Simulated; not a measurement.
The numbers below are computed, except where a source is named.
Md, 101 electrons, occupied as [Hg] 5f(up 6.5, down 6.5) 7s2 6p(up 3, down 3) (fractional occupations, a model configuration).

Level of theory: scalar-relativistic Kohn-Sham, LDA (Slater exchange, Perdew-Wang correlation), spin-polarised, spherical densities, finite nucleus; Fermi nuclear charge, rms radius 5.89 fm (estimated from 0.836 A^(1/3) + 0.57 fm) (a radial shooting solver on a logarithmic mesh with Libxc functionals).

Energy parts (hartree):
part                       energy
total                 -35591.4199
kinetic                43712.5471
electron-nucleus      -91843.2927
Hartree                13083.4293
exchange-correlation    -544.1035

Orbitals (lengths in bohr, moments of r in powers of bohr; r(90%) holds 90 % of the orbital's charge):
orbital  occ.  eigenvalue (hartree)   <1/r>      <r^2>  r(90%)      <r>
1s          2             -5369.251   146.6  0.0001990  0.0221  0.01181
2s          2             -1041.853   34.63   0.002934  0.0778  0.04953
2p          6             -833.9312   27.26   0.002775  0.0779  0.04752
3s          2             -270.5785   12.63    0.01885   0.189   0.1282
3p          6             -214.0634   10.60    0.02107   0.202   0.1346
3d         10             -171.8555   9.712    0.01770   0.190   0.1231
4s          2             -72.42007   5.541    0.08532   0.393   0.2750
4p          6             -54.02987   4.737     0.1025   0.433   0.3005
4d         10             -37.95835   4.271     0.1107   0.457   0.3104
4f         14             -21.79618   3.932     0.1041   0.459   0.2996
5s          2             -16.68031   2.577     0.3452   0.783   0.5557
5p          6             -10.73940   2.180     0.4481   0.897   0.6317
5d         10              -5.20290   1.831     0.6042    1.06   0.7292
5f         13              -0.20554   1.244      1.500    1.77    1.091
6s          2              -2.27861   1.083      1.689    1.75    1.228
6p          6              -0.93844  0.8149      2.859    2.32    1.588
7s          2              -0.15757  0.3317      16.14    5.60    3.760

The highest occupied level is 7s at -4.288 eV. The density falls to 0.001 e/bohr^3 at r = 4.96 bohr. Summed over all electrons, <r^2> = 85.44 bohr^2, which gives a Langevin (diamagnetic) susceptibility term of -67.7 x 10^-6 cm^3/mol. The electron density at the nucleus is 1.489e+07 e/bohr^3 (large components only).

The run behind this took 0.31 s (wall time) on one thread (processor not recorded).
